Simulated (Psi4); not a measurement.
beryllium atom (Be), singlet.

Input for Psi4:
```
memory 2 GB

molecule mol {
0 1
  Be    0.000000    0.000000    0.000000
}

set basis cc-pvdz
set reference rks

energy('b3lyp5')
print_variables()
```

What total energy does B3LYP5/cc-pVDZ (Psi4) give?

-14.657265 Ha

What is the computed number of basis functions (B3LYP5/cc-pVDZ)?

14
